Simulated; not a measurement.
Reactions of CH₉AlSi₃ (`[SiH3]C[SiH]1[AlH][SiH2]1`).

Gas-phase electronic energies from the program, PBE0-D4/def2-TZVP geometries. CCSD(T)/CBS is the MP2 limit (def2-TZVPP, def2-QZVPP) plus CCSD(T) − MP2 in def2-TZVPP, frozen cores. This one scheme is used for every species. DFT in def2-TZVPP. For As, Ga, Ge outer-core shells are correlated without core-valence functions, which leaves a few kJ/mol of doubt a bond. Scalar relativity is left out up to krypton. One conformer a species, not always the lowest.

```csv
reaction,PBE0-D4 (kcal/mol),r2SCAN-D4 (kcal/mol),CCSD(T)/CBS(def2) (kcal/mol)
`[SiH3]C[SiH]1[AlH][SiH2]1` + `F[SiH2][GeH3]` → `F[SiH2][GeH2][SiH3]` + `C[SiH]1[AlH][SiH2]1`,-5.5,-5.1,-4.2
`[SiH3]C[SiH]1[AlH][SiH2]1` + `[OH][GaH][SH]` → `[SiH3][O][GaH][SH]` + `C[SiH]1[AlH][SiH2]1`,-21.3,-22.8,-23.0
`[SiH3]C[SiH]1[AlH][SiH2]1` + `O[AsH2]` → `[SiH3]O[AsH2]` + `C[SiH]1[AlH][SiH2]1`,-18.5,-20.2,-20.5
`[SiH3]C[SiH]1[AlH][SiH2]1` + `O[Si]O` → `O[Si]O[SiH3]` + `C[SiH]1[AlH][SiH2]1`,-19.8,-21.4,-21.5
`[SiH3]C[SiH]1[AlH][SiH2]1` + `OCO` → `OCO[SiH3]` + `C[SiH]1[AlH][SiH2]1`,-14.5,-16.5,-16.1
`[SiH3]C[SiH]1[AlH][SiH2]1` + `[NH2][Al]([OH])[SH]` → `[NH2][Al]([SH])[O][SiH3]` + `C[SiH]1[AlH][SiH2]1`,-23.6,-25.5,-25.2
```

Largest T1 diagnostic: 0.015, for `O[Si]O`.

Wall times of runs on species here: PBE0-D4/def2-TZVP vibrational analysis (11 runs), 16 s to 3.9 min each. They ran on 2 to 4 threads of various AMD EPYC and Arm Neoverse processors (where recorded), plus one NVIDIA H100 GPU for one of the runs. Some shared hosts and GPUs; development build.
